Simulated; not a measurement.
The manganese ion Mn4+, configuration [Ar] 3d3. Calculated with a radial shooting solver on a logarithmic mesh with Libxc functionals: non-relativistic Kohn-Sham, PBE, spin-unpolarised, spherical densities, point nucleus.

Unscreened Slater integrals over Kohn-Sham orbitals (cm^-1).

F0(3d,3d): 208170
F2(3d,3d): 99418
F4(3d,3d): 62496
F0(3d,3p): 216310
F2(3d,3p): 104570
G1(3d,3p): 128740
G3(3d,3p): 79099
F0(3d,3s): 220060
G2(3d,3s): 98619
F0(3d,2p): 283750
F2(3d,2p): 56559
G1(3d,2p): 42250
G3(3d,2p): 23994
F0(3p,3p): 226730
F2(3p,3p): 114280
F0(3p,3s): 230680
G1(3p,3s): 153460
F0(3p,2p): 306890
F2(3p,2p): 61780
G0(3p,2p): 24121
G2(3p,2p): 25280
F0(3s,3s): 234990
F0(3s,2p): 312050
G1(3s,2p): 25913
F0(2p,2p): 807710
F2(2p,2p): 380550

Derived for the open shells (J is the average intra-shell exchange parameter used in DFT+U). 3d: Racah B = F2/49 - 5 F4/441 = 1320 cm^-1, C = 35 F4/441 = 4960 cm^-1, C/B = 3.76, F4/F2 = 0.629, J = (F2 + F4)/14 = 11570 cm^-1.

The calculation behind this took 0.09 s (wall time) on one thread (processor not recorded).
